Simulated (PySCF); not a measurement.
Compound: trimethyl phosphate, C3H9O4P.
Bonds: C1–O2, O2–P3, P3–O4 (double), P3–O5, O5–C6, P3–O7, O7–C8. Hydrogens: H9, H10, H11 on C1; H12, H13, H14 on C6; H15, H16, H17 on C8.

The same species was optimised twice, with GFN2-xTB and with PBE0-D3(BJ)/def2-SVP (PySCF), and the same property calculations (PySCF, gas phase) were run on both structures.

| coordinate | GFN2-xTB | PBE0-D3(BJ)/def2-SVP | change |
| --- | --- | --- | --- |
| P3=O4 (Å) | 1.466 | 1.479 | +0.013 |
| O2–P3 (Å) | 1.594 | 1.601 | +0.007 |
| P3–O5 (Å) | 1.594 | 1.600 | +0.006 |
| P3–O7 (Å) | 1.594 | 1.599 | +0.005 |
| O5–C6 (Å) | 1.418 | 1.418 | 0.000 |
| O7–C8 (Å) | 1.419 | 1.418 | -0.001 |
| C1–O2 (Å) | 1.418 | 1.418 | 0.000 |
| P3–O7–C8 (°) | 117.5 | 119.4 | +1.9 |
| P3–O5–C6 (°) | 117.7 | 119.5 | +1.8 |
| C1–O2–P3 (°) | 117.7 | 119.2 | +1.5 |
| O5–P3–O7 (°) | 102.5 | 101.9 | -0.6 |
| O4–P3–O5 (°) | 115.7 | 116.4 | +0.7 |
| O2–P3–O5 (°) | 102.6 | 102.0 | -0.6 |
| O2–P3–O7 (°) | 102.7 | 102.2 | -0.5 |
| O4–P3–O7 (°) | 115.7 | 116.1 | +0.4 |
| C1–O2–P3–O4 (°) | -40 | -42 | -2 |
| O2–P3–O5–C6 (°) | 87 | 81 | -6 |
| O2–P3–O7–C8 (°) | -167 | -170 | -3 |

Rotational constants: A = 1871, B = 1869, C = 1205 MHz (GFN2-xTB) against A = 1854, B = 1822, C = 1189 MHz (PBE0-D3(BJ)/def2-SVP).

On the GFN2-xTB structure: HOMO (eV) -8.45 [PBE0/pcSseg-1]; LUMO (eV) 1.39 [PBE0/pcSseg-1]; dipole (D) 0.39 [PBE0/pcSseg-1]; GIAO shielding of C1/C6/C8 (mean) (ppm) 132.6 [PBE0/pcSseg-1]; GIAO shielding of O2/O5/O7 (mean) (ppm) 261.5 [PBE0/pcSseg-1]; GIAO shielding of P3 (ppm) 311.0 [PBE0/pcSseg-1]; GIAO shielding of O4 (ppm) 215.2 [PBE0/pcSseg-1].

Problem. What do these properties become on the PBE0-D3(BJ)/def2-SVP structure?

Solution. 
```tsv
property	level	on GFN2-xTB	on PBE0-D3(BJ)/def2-SVP	change
HOMO (eV)	PBE0/pcSseg-1	-8.45	-8.34	+0.11
LUMO (eV)	PBE0/pcSseg-1	1.39	1.35	-0.04
dipole (D)	PBE0/pcSseg-1	0.39	0.77	+0.38
energy, GFN2-xTB geometry as zero (kcal/mol)	PBE0/pcSseg-1	0.0	-0.6	-0.6
GIAO shielding of C1/C6/C8 (mean) (ppm)	PBE0/pcSseg-1	132.6	131.3	-1.3
GIAO shielding of O2/O5/O7 (mean) (ppm)	PBE0/pcSseg-1	261.5	258.1	-3.4
GIAO shielding of P3 (ppm)	PBE0/pcSseg-1	311.0	310.7	-0.3
GIAO shielding of O4 (ppm)	PBE0/pcSseg-1	215.2	206.2	-9.0
```

The heavy atoms differ by 0.054 Å rms after alignment. Among bonds between heavy atoms P3=O4 changes most (+0.013 Å). Changes are differences of the printed values. Neither structure is proved a minimum here.

The values belong to the conformer `[CH3:1][O:2][P:3](=[O:4])([O:5][CH3:6])[O:7][CH3:8]`: C1–O2–P3–O4 -42°, O2–P3–O5–C6 81°, O2–P3–O7–C8 -170°.

Wall times with 17 atoms in the input: PBE0/pcSseg-1 NMR shielding (2 runs), 32 to 46 s each; PBE0-D3(BJ)/def2-SVP geometry optimisation, 2.2 min. They ran on one thread of Intel Xeon Platinum 8375C (where recorded). Each time covers all that its run computed. Some hosts were shared with other jobs, which can slow a run.
